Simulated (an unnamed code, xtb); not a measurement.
System: Be2O (charge 0, triplet). SMILES: [O]([Be])[Be]

Atoms: Be1, O2, Be3. Bonds: Be1-O2, O2-Be3.

Optimised bond lengths (Å) and angles (degrees) at several levels: GFN2-xTB with xtb; HF/def2-TZVP with the unnamed code; PBE/def2-TZVP with the unnamed code; r2SCAN/def2-TZVP with the unnamed code; PBE0/def2-TZVP with the unnamed code; wB97X-V/def2-TZVP with the unnamed code; MP2/def2-TZVP with the unnamed code.

```
coordinate  GFN2-xTB  HF/def2-TZVP  PBE/def2-TZVP  r2SCAN/def2-TZVP  PBE0/def2-TZVP  wB97X-V/def2-TZVP  MP2/def2-TZVP
----------  --------  ------------  -------------  ----------------  --------------  -----------------  -------------
Be1-O2         1.425         1.397          1.417             1.411           1.406              1.412          1.421
O2-Be3         1.425         1.397          1.417             1.411           1.406              1.412          1.421
Be1-O2-Be3     180.0         180.0          180.0             180.0           180.0              180.0          180.0
```
